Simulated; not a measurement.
Reaction (redistribution): `C=N[SiH2][GeH3]` + `[Cl][SbH2]` → `[GeH3][SbH2]` + `C=N[SiH2]Cl`

Gas-phase electronic energies from the program, PBE0-D4/def2-TZVP geometries. CCSD(T)/CBS is the MP2 limit (def2-TZVPP, def2-QZVPP) plus CCSD(T) − MP2 in def2-TZVPP, frozen cores. Functionals use def2-TZVPP. Elements past krypton have def2 core potentials. For Ge, Sb outer-core shells are correlated without core-valence functions, which leaves a few kJ/mol of doubt a bond. Scalar relativity is left out up to krypton. Each species was taken in one conformer, which may not be the lowest.

| species | B2PLYP energy (Eh) |
| --- | --- |
| `C=N[SiH2][GeH3]` | -2463.02002 |
| `[Cl][SbH2]` | -701.34571 |
| `[GeH3][SbH2]` | -2319.66540 |
| `C=N[SiH2]Cl` | -844.73350 |

(1) Work out ΔE.

Largest T1 diagnostic among the species: 0.013.

Answers

(1) ΔE = (-2319.66540) + (-844.73350) − (-2463.02002) − (-701.34571) = -0.03317 Eh = -87.1 kJ/mol. CCSD(T)/CBS gives -86.8 kJ/mol.

From PBE to PBE0 (25 % exact exchange), in def2-TZVPP and without D4, ΔE moves by −6.0 kJ/mol.

Wall-clock times of runs on species here: PBE0-D4/def2-TZVP vibrational analysis (3 runs), 16 s to 2 min each. They ran on 2 threads of Arm Neoverse V1 or Arm Neoverse V2 (where recorded). Some shared hosts; development build.
